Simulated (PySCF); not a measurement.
Precursor series Mo F-CH3. Isolated molecules, 0 K electronic values unless said otherwise. One relaxed conformer stands for each flexible species; it need not be the lowest.

The numbers are results of B3LYP-D3(BJ)/def2-TZVP // BP86-D3(BJ)/def2-SVP in PySCF, not measurements. B3LYP has the VWN-RPA correlation part, as in Gaussian. 

```
species                                    HOMO–LUMO gap (eV)  charge on the central atom (Mulliken) (e)  coordination number
-----------------------------------------  ------------------  -----------------------------------------  -------------------
0 of 6 F replaced by CH3 ([Mo(F)6])                       ___                                       2.10                    6
1 of 6 F replaced by CH3 ([Mo(F)5(CH3)])                 4.27                                        ___                    6
2 of 6 F replaced by CH3 ([Mo(F)4(CH3)2])                4.13                                        ___                    6
3 of 6 F replaced by CH3                                 4.62                                       1.43                    6
5 of 6 F replaced by CH3                                 4.48                                       1.14                  ___
6 of 6 F replaced by CH3                                 4.43                                       1.05                    6
```

What belongs in the gaps?


- 0 of 6 F replaced by CH3 ([Mo(F)6]), HOMO–LUMO gap (eV): 6.27
- 1 of 6 F replaced by CH3 ([Mo(F)5(CH3)]), charge on the central atom (Mulliken) (e): 1.76
- 2 of 6 F replaced by CH3 ([Mo(F)4(CH3)2]), charge on the central atom (Mulliken) (e): 1.56
- 5 of 6 F replaced by CH3, coordination number: 6
